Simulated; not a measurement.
Starting geometry of a relaxation: NbH5, start shape: pentagonal planar.

```xyz
6

Nb     0.0000     0.0000     0.0000
H      2.0419     0.0000     0.0000
H      0.6310     1.9419     0.0000
H     -1.6519     1.2002     0.0000
H     -1.6519    -1.2002     0.0000
H      0.6310    -1.9419     0.0000
```
Charge 0, spin multiplicity 1.

Q: Where does a relaxation with Hartree-Fock/def2-TZVP with def2 ECPs, restricted take it?

A: After 6 energy evaluations the energy has fallen by 1.67 eV and the intended bonds are there, in a shape that is pentagonal planar. The end point (D5h): saddle of order 3, 1072i, 1072i, 924i cm⁻¹. The lowest imaginary mode moves mainly H4, H5, H6, H3. The symmetry of the start probably held the run here.
Pushed off the saddle, the structure relaxes by a further 2.86 eV and now the bonds are those of the previous point, in a shape that is five-coordinate with largest angles of 126° and 120° (now against before: H–Nb 1.69/1.75/1.78 against 1.79 Å; sorted bond angles differing by up to 41°). The end point (C2v): first-order saddle, 282i cm⁻¹. The lowest imaginary mode moves mainly H3, H6.
Followed downhill from there, the structure relaxes by a further 0.072 eV and now the bonds are those of the previous point, in a shape that is five-coordinate with largest angles of 123° and 123° (now against before: H–Nb 1.74/1.79 against 1.69/1.75/1.78 Å; sorted bond angles differing by up to 26°). The end point (C4v): minimum.

Final distances Nb1–H2 1.739 Å, Nb1–H3 1.739 Å, Nb1–H4 1.793 Å, Nb1–H5 1.739 Å, Nb1–H6 1.739 Å; angles at Nb1 77, 77, 77, 77, 118, 118, 118, 118, 123, 123°.

Bonds are judged by distance (1.2 times the sum of covalent radii, 1.32 for bridging hydrogen, 1.5 where pieces are held stiffly; atoms across a flat four-ring of two O, N, S or halogen bridges, and doubly bridged s-block atoms, are not joined).
